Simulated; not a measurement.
Reactions of H₈OSi₄, SMILES `O[Si]1([SiH3])[SiH2][SiH2]1`.

Isolated molecules relaxed with PBE0-D4/def2-TZVP; ΔE leaves out vibrations. CCSD(T)/CBS is the MP2 limit (def2-TZVPP, def2-QZVPP) plus CCSD(T) − MP2 in def2-TZVPP, frozen cores. DFT in def2-TZVPP. Elements past krypton have def2 core potentials. For Cd, Ga, Se outer-core shells are correlated without core-valence functions, which leaves a few kJ/mol of doubt a bond. Scalar relativity is left out up to krypton. One conformer a species, not always the lowest.

| reaction | ωB97X-V (kcal/mol) | ωB97M-V (kcal/mol) | MP2/CBS(def2) (kcal/mol) | PBE-D4 (kcal/mol) | CCSD(T)/CBS(def2) (kcal/mol) |
| --- | --- | --- | --- | --- | --- |
| `O[Si]1([SiH3])[SiH2][SiH2]1` + `F[SiH2][SiH3]` → `O[SiH]1[SiH2][SiH2]1` + `F[SiH]([SiH3])[SiH3]` | 3.7 | 4.2 | 5.7 | 4.2 | 4.6 |
| `O[Si]1([SiH3])[SiH2][SiH2]1` + `NB[SeH]` → `NB[Se][SiH3]` + `O[SiH]1[SiH2][SiH2]1` | -9.6 | -10.2 | -11.4 | -7.0 | -10.0 |
| `O[Si]1([SiH3])[SiH2][SiH2]1` + `CC=N` → `C/C=N\[SiH3]` + `O[SiH]1[SiH2][SiH2]1` | -3.2 | -3.8 | -3.9 | 0.6 | -2.6 |
| `O[Si]1([SiH3])[SiH2][SiH2]1` + `[OH][Cd][F]` → `[F][Cd][O][SiH3]` + `O[SiH]1[SiH2][SiH2]1` | -21.3 | -21.7 | -21.0 | -13.4 | -20.4 |
| `O[Si]1([SiH3])[SiH2][SiH2]1` + `CCB(O)S` → `CCB(S)O[SiH3]` + `O[SiH]1[SiH2][SiH2]1` | -16.3 | -16.8 | -17.1 | -10.0 | -16.3 |
| `O[Si]1([SiH3])[SiH2][SiH2]1` + `[OH][Al]([O][SiH3])[O][SiH3]` → `[SiH3][O][Al]([O][SiH3])[O][SiH3]` + `O[SiH]1[SiH2][SiH2]1` | -21.8 | -22.1 | -21.9 | -14.7 | -21.4 |
| `O[Si]1([SiH3])[SiH2][SiH2]1` + `C[O][Ga]([OH])[SH]` → `C[O][Ga]([SH])[O][SiH3]` + `O[SiH]1[SiH2][SiH2]1` | -19.8 | -20.1 | -19.8 | -12.8 | -19.3 |

Largest T1 diagnostic: 0.017, for `[OH][Cd][F]`.

Wall-clock times of runs on species here (4 to 16 atoms): PBE-D4/def2-TZVPP single point (16 runs), 1.1 to 4.5 s each on 2 to 8 threads, plus one NVIDIA H100 GPU for 3 of the runs; PBE0-D4/def2-TZVP vibrational analysis (11 runs), 22 s to 3.5 min each on 2 to 8 threads, plus one NVIDIA H100 GPU for one of the runs. They ran on various AMD EPYC, Arm Neoverse and Intel Xeon processors (where recorded). Some hosts and some GPUs were shared with other jobs. The program was a development build.
